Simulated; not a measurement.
Problem. Coulomb parameter of the 3d shell of the chromium ion Cr3+ in the model configuration [Ar] 3d2 4p1, as a second difference U = [E(n + 1) + E(n - 1) - 2 E(n)] / (1)^2 with all orbitals relaxed. "Bare": the charge of the atom changes with n. "Screened": the 4p shell takes up the change at fixed total charge, which measures U(3d,3d) + U(4p,4p) - 2 U(3d,4p). Method: Dirac Kohn-Sham, PBEsol, spin-unpolarised, spherical densities, finite nucleus; open shells are shared between the two j in proportion to 2j + 1; Fermi nuclear charge, rms radius 3.6452 fm; computed with a radial shooting solver on a logarithmic mesh with Libxc functionals. Estimate both.

Solution. U(bare) = 18.653 eV, U(screened by 4p) = 5.388 eV.

Timing: 5 timed runs behind this took 0.07 to 0.08 s of wall time each (median 0.08 s), on one thread (processor not recorded).
